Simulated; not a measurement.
A set of 12 reactions (substitution), with CCSD(T)/CBS values in kJ/mol:

```json
{"reaction": "`CO[Si](C)(O)Br` + `OC1NCS1` → `CN1CSC1O` + `C[Si](O)(O)Br`", "ΔE": "-63.0"}
{"reaction": "`CBC(F)Cl` + `[OH][Mo]([F])(=[S])([Cl])[Cl]` → `C[O][Mo]([F])(=[S])([Cl])[Cl]` + `BC(F)Cl`", "ΔE": "73.2"}
{"reaction": "`BCC[SiH3]` + H–F → `FCC[SiH3]` + BH₃", "ΔE": "87.1"}
{"reaction": "`C[CH2][AlH][I]` + `Sc1ccccc1` → `CSc1ccccc1` + `[CH3][AlH][I]`", "ΔE": "-14.0"}
{"reaction": "`C[O][SnH2][S]C` + `CC(=O)O` → `COC(C)=O` + `C[O][SnH2][SH]`", "ΔE": "29.2"}
{"reaction": "`CB(N)O` + `BN[SiH2]F` → `BN(C)[SiH2]F` + `NBO`", "ΔE": "77.0"}
{"reaction": "`[NH2][GaH][CH2]F` + `N=CF` → `F/C=N\\CF` + `[NH2][GaH2]`", "ΔE": "18.5"}
{"reaction": "`O=C/C=C\\O` + HI → `O/C=C\\I` + `C=O`", "ΔE": "77.5"}
{"reaction": "`CC(C)(C)C` + HCl → `CC(C)(C)Cl` + CH₄", "ΔE": "-1.2"}
{"reaction": "`[OH][AlH][CH2]O[SiH3]` + NH₃ → `NCO[SiH3]` + `[OH][AlH2]`", "ΔE": "28.4"}
{"reaction": "`CNCNC` + `OB([SiH3])Cl` → `COB([SiH3])Cl` + `CNCN`", "ΔE": "18.4"}
{"reaction": "`FCC([SiH3])Br` + H–F → `FC([SiH3])Br` + `CF`", "ΔE": "80.9"}
```

Gas-phase electronic energies from the program, PBE0-D4/def2-TZVP geometries. CCSD(T)/CBS adds triple-zeta CCSD(T) − MP2 to the extrapolated MP2 energy (def2 sets, frozen cores). This one scheme is used for every species. Double bonds are as drawn, so ΔE can hold a change between cis and trans. Functionals use def2-TZVPP. Elements past krypton have def2 core potentials. For Br, Ga, I, Mo, Sn outer-core shells are correlated without core-valence functions, which leaves a few kJ/mol of doubt a bond. Scalar relativity is left out up to krypton. Each species was taken in one conformer, which may not be the lowest. Close contacts that the SMILES don't draw, and that count in the energies: Cl···B 2.39 Å in `CBC(F)Cl`; Cl···B 2.15 Å in `BC(F)Cl`.

(1) Give the mean, mean absolute and largest difference (level minus CCSD(T)/CBS, kJ/mol) for: r2SCAN-D4, PBE0-D4, B2PLYP, r2SCAN, PBE0, HF/def2-TZVPP, MP2/def2-TZVPP, SCS-MP2/def2-TZVPP, CCSD/def2-TZVPP, CCSD(T)/def2-TZVPP, HF/def2-QZVPP, SCS-MP2/def2-QZVPP, MP2/CBS(def2), CCSD/CBS(def2). (An estimate is asked.)

The largest T1 diagnostic in the set is 0.024, for `C[O][Mo]([F])(=[S])([Cl])[Cl]` (customary mark 0.02).

CCSD(T)/CBS is a level of theory with its own doubt, and the functionals carry their triple-zeta basis error, so these figures describe this set and don't rank the functionals.

## Answers

(1) Computed: 
```json
{"level": "r2SCAN-D4", "mean": "-1.7", "mean absolute": "7.1", "largest": "29.1"}
{"level": "PBE0-D4", "mean": "-0.4", "mean absolute": "4.5", "largest": "21.0"}
{"level": "B2PLYP", "mean": "-4.0", "mean absolute": "6.7", "largest": "-17.5"}
{"level": "r2SCAN", "mean": "-1.9", "mean absolute": "7.5", "largest": "29.1"}
{"level": "PBE0", "mean": "-1.2", "mean absolute": "5.9", "largest": "21.9"}
{"level": "HF/def2-TZVPP", "mean": "-8.6", "mean absolute": "13.3", "largest": "-40.5"}
{"level": "MP2/def2-TZVPP", "mean": "0.4", "mean absolute": "3.7", "largest": "8.2"}
{"level": "SCS-MP2/def2-TZVPP", "mean": "-3.2", "mean absolute": "3.6", "largest": "-8.7"}
{"level": "CCSD/def2-TZVPP", "mean": "-1.5", "mean absolute": "3.9", "largest": "-9.5"}
{"level": "CCSD(T)/def2-TZVPP", "mean": "-1.5", "mean absolute": "3.1", "largest": "-5.5"}
{"level": "HF/def2-QZVPP", "mean": "-8.7", "mean absolute": "13.2", "largest": "-39.9"}
{"level": "SCS-MP2/def2-QZVPP", "mean": "-2.3", "mean absolute": "2.4", "largest": "-6.3"}
{"level": "MP2/CBS(def2)", "mean": "1.8", "mean absolute": "4.1", "largest": "11.9"}
{"level": "CCSD/CBS(def2)", "mean": "0.0", "mean absolute": "2.3", "largest": "5.6"}
```

Wall-clock times of runs on species here (2 to 17 atoms): PBE0-D4/def2-TZVPP single point (47 runs), 0.15 to 15 s each on 2 to 8 threads, plus one NVIDIA H100 GPU for 7 of the runs; r2SCAN-D4/def2-TZVPP single point (47 runs), 0.5 to 18 s each on 2 to 8 threads, plus one NVIDIA H100 GPU for 7 of the runs; CCSD(T)/def2-QZVPP single point (13 runs), 0.75 s to 5.7 min each on 2 to 4 threads, plus one NVIDIA H100 GPU for 2 of the runs; PBE0-D4/def2-TZVP relaxation (47 runs), 0.65 to 58 s each on 2 to 8 threads, plus one NVIDIA H100 GPU for 10 of the runs; CCSD(T)/def2-TZVPP single point (47 runs), 0.25 s to 9.1 min each on 2 to 8 threads, plus one NVIDIA H100 GPU for 11 of the runs; PBE0-D4/def2-TZVP vibrational analysis (31 runs), 1.2 s to 3.3 min each on 2 to 8 threads, plus one NVIDIA H100 GPU for 3 of the runs. They ran on various AMD EPYC, Arm Neoverse and Intel Xeon processors (where recorded). Some hosts and some GPUs were shared with other jobs. The program was a development build.
